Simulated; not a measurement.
Reactions of CH6B2OS, SMILES `BOCBS`.

Program: an electronic-structure code. Geometries: PBE0-D4/def2-TZVP. ΔE: electronic, gas phase. CCSD(T)/CBS adds triple-zeta CCSD(T) − MP2 to the extrapolated MP2 energy (def2 sets, frozen cores). This one scheme is used for every species, atoms too. Functionals use def2-TZVPP. Open shells (•) are unrestricted, without spin–orbit coupling. Spin–orbit coupling would lower the free atoms: a little for B, C, O, S. For Br, Ge outer-core shells are correlated without core-valence functions, so the limit isn't a true one: a few kJ/mol of doubt a bond, and 10 to 20 or more in all where bonds break to atoms. Scalar relativity is left out up to krypton. Each species was taken in one conformer, which may not be the lowest. Close contacts that the SMILES don't draw, and that count in the energies: S···B 2.14 Å in `BCSBO`.

```csv
reaction,B2PLYP (eV),r2SCAN-D4 (eV)
`BOCBS` → `BCSBO`,-0.33,-0.48
`BOCBS` + `OCS` → `SBS` + `BOCCO`,-1.02,-1.03
`BOCBS` → 2 B• + C• + 6 H• + O• + S•,42.27,42.97
`BOCBS` + H₂O → `BOCO` + `BS`,0.51,0.56
`BOCBS` + `CC` → `CCCBS` + `BO`,-0.40,-0.43
`BOCBS` + GeH₄ → `BO[CH2][GeH3]` + `BS`,0.30,0.36
`BOCBS` + `CC[SiH2]Br` → `CCBS` + `BOC[SiH2]Br`,0.17,0.17
`BOCBS` + `O[SiH2][CH2][GeH3]` → `O[SiH2]CBS` + `BO[CH2][GeH3]`,0.03,0.02
`BOCBS` + H₂ → `CBS` + `BO`,-1.22,-1.16
```

Problem. Give the CCSD(T)/CBS values in the same order. (Best estimate.)

Solution. The calculation gave: -0.43, -1.01, 42.44, 0.62, -0.50, 0.29, 0.16, 0.05, -1.19 eV.

Largest T1 diagnostic: 0.015, for `BOCBS`.

Wall-clock times of runs on species here (2 to 14 atoms): PBE0-D4/def2-TZVPP single point (20 runs), 0.05 to 6.5 s each on 2 to 4 threads; CCSD(T)/def2-TZVPP single point (20 runs), 0.1 s to 6.7 min each on 2 to 4 threads, plus one NVIDIA H100 GPU for one of the runs. They ran on various AMD EPYC, Arm Neoverse and Intel Xeon processors (where recorded). Some hosts and some GPUs were shared, and the program was a development build.
